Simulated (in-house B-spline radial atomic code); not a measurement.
Ionisation energies with and without relativity, with size and susceptibility from the Dirac run. Dirac energy differences include first-order Breit, QED and recoil terms. NIST's values go from ground level to ground level; the uncertainty of those that are theory runs from under 0.1 % in few-electron ions to several per cent in heavy many-electron ones. Computed with a radial B-spline atomic code at the basis-set limit: non-relativistic Hartree-Fock and Dirac-Hartree-Fock, averages of the configuration (point nuclei without relativity, finite nuclei with it).

Some pairs differ by more than the removed electron.

```json
{"ion": "O+", "configuration": "[He] 2s2 2p3", "configuration after": "[He] 2s2 2p2", "ionisation non-relativistic (eV)": "32.24", "ionisation Dirac Breit and QED (eV)": "32.23", "tabulated value (eV)": "35.12112", "tabulated kind": "measured", "radius at density 0.001 (bohr)": "2.834", "diamagnetic susceptibility (10⁻⁶ cm³/mol)": "-5.9281"}
{"ion": "Ti+", "configuration": "[Ar] 3d2 4s1", "configuration after": "[Ar] 3d2", "ionisation non-relativistic (eV)": "12.64", "ionisation Dirac Breit and QED (eV)": "12.72", "tabulated value (eV)": "13.5755", "tabulated kind": "measured", "radius at density 0.001 (bohr)": "4.219", "diamagnetic susceptibility (10⁻⁶ cm³/mol)": "-23.372"}
{"ion": "Se+", "configuration": "[Ar] 3d10 4s2 4p3", "configuration after": "[Ar] 3d10 4s2 4p2", "ionisation non-relativistic (eV)": "?", "ionisation Dirac Breit and QED (eV)": "?", "tabulated value (eV)": "?", "tabulated kind": "measured", "radius at density 0.001 (bohr)": "?", "diamagnetic susceptibility (10⁻⁶ cm³/mol)": "?"}
{"ion": "Rb+", "configuration": "[Ar] 3d10 4s2 4p6", "configuration after": "[Ar] 3d10 4s2 4p5", "ionisation non-relativistic (eV)": "26.56", "ionisation Dirac Breit and QED (eV)": "26.57", "tabulated value (eV)": "27.28954", "tabulated kind": "measured", "radius at density 0.001 (bohr)": "3.629", "diamagnetic susceptibility (10⁻⁶ cm³/mol)": "-24.897"}
{"ion": "Zr+", "configuration": "[Kr] 4d2 5s1", "configuration after": "[Kr] 4d2", "ionisation non-relativistic (eV)": "11.65", "ionisation Dirac Breit and QED (eV)": "11.92", "tabulated value (eV)": "13.13", "tabulated kind": "measured", "radius at density 0.001 (bohr)": "4.513", "diamagnetic susceptibility (10⁻⁶ cm³/mol)": "-36.404"}
{"ion": "Tc+", "configuration": "[Kr] 4d5 5s1", "configuration after": "[Kr] 4d5", "ionisation non-relativistic (eV)": "13.08", "ionisation Dirac Breit and QED (eV)": "13.51", "tabulated value (eV)": "15.26", "tabulated kind": "semi-empirical", "radius at density 0.001 (bohr)": "4.252", "diamagnetic susceptibility (10⁻⁶ cm³/mol)": "-34.398"}
{"ion": "I+", "configuration": "[Kr] 4d10 5s2 5p4", "configuration after": "[Kr] 4d10 5s2 5p3", "ionisation non-relativistic (eV)": "18.96", "ionisation Dirac Breit and QED (eV)": "19.01", "tabulated value (eV)": "19.13126", "tabulated kind": "measured", "radius at density 0.001 (bohr)": "4.213", "diamagnetic susceptibility (10⁻⁶ cm³/mol)": "-40.277"}
{"ion": "Xe+", "configuration": "[Kr] 4d10 5s2 5p5", "configuration after": "[Kr] 4d10 5s2 5p4", "ionisation non-relativistic (eV)": "20.80", "ionisation Dirac Breit and QED (eV)": "20.87", "tabulated value (eV)": "20.975", "tabulated kind": "semi-empirical", "radius at density 0.001 (bohr)": "4.13", "diamagnetic susceptibility (10⁻⁶ cm³/mol)": "-40.546"}
{"ion": "La+", "configuration": "[Xe] 5d2", "configuration after": "[Xe] 5d1", "ionisation non-relativistic (eV)": "10.22", "ionisation Dirac Breit and QED (eV)": "9.82", "tabulated value (eV)": "11.18496", "tabulated kind": "measured", "radius at density 0.001 (bohr)": "4.437", "diamagnetic susceptibility (10⁻⁶ cm³/mol)": "-48.214"}
{"ion": "Eu+", "configuration": "[Xe] 4f7 6s1", "configuration after": "[Xe] 4f7", "ionisation non-relativistic (eV)": "?", "ionisation Dirac Breit and QED (eV)": "?", "tabulated value (eV)": "?", "tabulated kind": "semi-empirical", "radius at density 0.001 (bohr)": "?", "diamagnetic susceptibility (10⁻⁶ cm³/mol)": "?"}
{"ion": "Dy+", "configuration": "[Xe] 4f10 6s1", "configuration after": "[Xe] 4f10", "ionisation non-relativistic (eV)": "?", "ionisation Dirac Breit and QED (eV)": "?", "tabulated value (eV)": "?", "tabulated kind": "semi-empirical", "radius at density 0.001 (bohr)": "?", "diamagnetic susceptibility (10⁻⁶ cm³/mol)": "?"}
{"ion": "Re+", "configuration": "[Xe] 4f14 5d5 6s1", "configuration after": "[Xe] 4f14 5d5", "ionisation non-relativistic (eV)": "12.94", "ionisation Dirac Breit and QED (eV)": "14.64", "tabulated value (eV)": "16.6", "tabulated kind": "semi-empirical", "radius at density 0.001 (bohr)": "4.262", "diamagnetic susceptibility (10⁻⁶ cm³/mol)": "-42.484"}
{"ion": "Ac+", "configuration": "[Rn] 7s2", "configuration after": "[Rn] 7s1", "ionisation non-relativistic (eV)": "9.57", "ionisation Dirac Breit and QED (eV)": "10.54", "tabulated value (eV)": "11.75", "tabulated kind": "semi-empirical", "radius at density 0.001 (bohr)": "5.243", "diamagnetic susceptibility (10⁻⁶ cm³/mol)": "-72.046"}
{"ion": "Np+", "configuration": "[Rn] 5f4 6d1 7s1", "configuration after": "[Rn] 5f5", "ionisation non-relativistic (eV)": "4.64", "ionisation Dirac Breit and QED (eV)": "11.19", "tabulated value (eV)": "11.5", "tabulated kind": "semi-empirical", "radius at density 0.001 (bohr)": "4.81", "diamagnetic susceptibility (10⁻⁶ cm³/mol)": "-63.506"}
```

**Question.** Fill in the row of Se+.

**Answer.** ionisation non-relativistic (eV): 19.52; ionisation Dirac Breit and QED (eV): 19.52; tabulated value (eV): 21.196; radius at density 0.001 (bohr): 3.919; diamagnetic susceptibility (10⁻⁶ cm³/mol): -24.765.

**Question.** Fill in the row of Eu+.

**Answer.** ionisation non-relativistic (eV): 9.87; ionisation Dirac Breit and QED (eV): 10.38; tabulated value (eV): 11.24; radius at density 0.001 (bohr): 4.558; diamagnetic susceptibility (10⁻⁶ cm³/mol): -46.501.

**Question.** Fill in the row of Dy+.

**Answer.** ionisation non-relativistic (eV): 10.16; ionisation Dirac Breit and QED (eV): 10.76; tabulated value (eV): 11.647; radius at density 0.001 (bohr): 4.486; diamagnetic susceptibility (10⁻⁶ cm³/mol): -43.902.

Timing: 56 timed runs behind this took 0.03 to 2.7 s of wall time each (median 0.54 s), on one thread (processor not recorded).
